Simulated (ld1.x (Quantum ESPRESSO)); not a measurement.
## Building the RRKJ potential for thallium (LDA (PZ), scalar-relativistic).

ld1.x (Quantum ESPRESSO) 7.5 input, shortened:

```
&input
   title='Tl', zed=81., rel=1, dft='PZ', iswitch=3,
   config='[Xe] 4f14 5d10 6s2 6p1'
 /
 &inputp
   pseudotype=2, tm=.false., lloc=1,
   nlcc=.true.
 /
2
6S  1  0   2.00   0.00  1.95  1.95  0.0
6P  2  1   1.00   0.00  2.35  2.35  0.0
 &test
   configts(1)='6s2 6p1'
 /
```

All-electron outer shells of the reference configuration (LDA (PZ), scalar-relativistic, ld1.x):

```csv
shell,level (eV),outermost node (bohr),outermost maximum (bohr)
5p,-76.26,0.50,0.90
5d,-15.62,0.53,1.11
6s,-9.83,1.04,2.08
6p,-2.58,1.23,2.91
```

Task: Does the generator finish with these settings?

Result: No. ld1.x (Quantum ESPRESSO) 7.5 stopped with "compute_phi: phi has nodes before r_c": the RRKJ expansion in Bessel functions gave a pseudo-wave with a node inside its radius. Before that it printed "This function has    1 nodes for 0 < r <    1.926".

Timing: the calculation behind this lasted 0.13 s of wall time on one thread (processor not recorded).
